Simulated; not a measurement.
Cost and result up the ladder for Cu(CNMe)(SMe) (C₃H₆CuNS) (12 atoms). The state is a singlet with charge 0. Geometry: r2SCAN-D4/def2-SVP.

```xyz
12

C     0.457    0.878   -0.542
C     0.012    2.796   -2.214
C    -0.392   -2.894    2.165
Cu    0.767   -0.460    0.621
N     0.251    1.751   -1.303
S     1.219   -2.024    2.006
H     0.954    3.322   -2.434
H    -0.704    3.516   -1.788
H    -0.399    2.396   -3.153
H    -1.178   -2.239    2.570
H    -0.253   -3.731    2.867
H    -0.734   -3.311    1.205
```

The program on 4 threads of Arm Neoverse V1 on a shared host. Times are rough, and most runs start from the orbitals of an earlier one. ωB97M-V/def2-TZVP serves as the yardstick here, not as an exact answer. Differences are given only for rows in sets of like size (and for xTB, whose basis is part of the method), since another set adds its own error. Binding counts from free atoms at the same level (C triplet, Cu doublet, N quartet, S triplet, H doublet; other spins of the atoms weren't run), without zero-point energy or a counterpoise term.

Correlated methods freeze 18 core orbitals. The rows differ in basis, and correlated rows in double-zeta sets carry the largest basis error. No other spin state of charge 0 was run. Another isomer (singlet) lies 0.60 eV lower at PBE0-D4/def2-TZVP; other spin states weren't run for this one.

Correlated methods converge slowly with the basis, most of all in double-zeta sets.

```csv
level,functions,binding energy per atom (eV),difference from ωB97M-V/def2-TZVP (eV),remarks
CAM-B3LYP-D4/def2-TZVP,242,3.90,-0.01,–
PBE-D4/def2-TZVP (with forces),242,4.03,0.13,–
MP2/def2-TZVP,242,3.84,-0.06,test for broken spin undecided
CCSD(T)/def2-SVP,135,3.69,–,–
PBE0-D4/def2-SVP,135,3.96,–,–
PBE-D4/def2-SVP,135,4.09,–,–
ωB97M-V/def2-TZVP,242,3.90,0.00,–
r2SCAN-D4/def2-TZVP,242,3.93,0.02,–
PBE0-D4/def2-TZVP,242,3.91,0.01,–
BHLYP-D4/def2-TZVP,242,3.72,-0.18,–
```

(1) Estimate how long each takes.

Answers

(1) PBE-D4/def2-SVP 1.4 s; PBE0-D4/def2-SVP 2.2 s; PBE-D4/def2-TZVP (with forces) 3.7 s; MP2/def2-TZVP 4.7 s; PBE0-D4/def2-TZVP 5.5 s; BHLYP-D4/def2-TZVP 6 s; CAM-B3LYP-D4/def2-TZVP 6 s; r2SCAN-D4/def2-TZVP 6.5 s; ωB97M-V/def2-TZVP 14 s; CCSD(T)/def2-SVP 22 s. On shared hardware such times vary by a factor of up to 3.
